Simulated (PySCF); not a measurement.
Dipole response of Rn⁺ (radon, charge +1)

[Xe] 4f14 5d10 6s2 6p5, 2P determinant. Calculation: PySCF 2.14, in ANO-RCC-VTZP; scalar relativity by spin-free X2C-1e. Coupled (time-dependent) response in atomic units; α is the mean over directions. The basis has no added diffuse functions, which lowers α and C₆.

```csv
method,mean α (bohr³),"α xx, yy, zz",C₆ (like pair),S(−4)
TPSSh,17.84,"16.95, 18.28, 18.28",189.7,33.94
```

S(−4) is the Cauchy moment in α(ω) = α(0) + S(−4) ω² + …

Spin-orbit coupling is absent.

α(iu) at TPSSh:

```json
{"u (hartree)": "0", "α(iu) (bohr³)": "17.84"}
{"u (hartree)": "0.0500", "α(iu) (bohr³)": "17.75"}
{"u (hartree)": "0.100", "α(iu) (bohr³)": "17.51"}
{"u (hartree)": "0.200", "α(iu) (bohr³)": "16.59"}
{"u (hartree)": "0.300", "α(iu) (bohr³)": "15.28"}
{"u (hartree)": "0.500", "α(iu) (bohr³)": "12.31"}
{"u (hartree)": "0.750", "α(iu) (bohr³)": "9.106"}
{"u (hartree)": "1.00", "α(iu) (bohr³)": "6.843"}
{"u (hartree)": "1.50", "α(iu) (bohr³)": "4.247"}
{"u (hartree)": "2.00", "α(iu) (bohr³)": "2.930"}
{"u (hartree)": "3.00", "α(iu) (bohr³)": "1.678"}
{"u (hartree)": "5.00", "α(iu) (bohr³)": "0.7781"}
```

A single London oscillator, α(iu) = α/(1 + u²/ω²), gives C₆ = (3/4) ω α². Matching the computed C₆ needs ω = 4 × 189.7 / (3 × 17.84²) = 0.795 hartree.

For an ion, C₆ is the dispersion term alone; charge-induced terms of lower order in 1/R come first.

The components differ because the open shell of this determinant is not spherical; for a pure term their mean is the scalar polarisability.

Spin-orbit coupling, absent here, splits the open shell strongly.
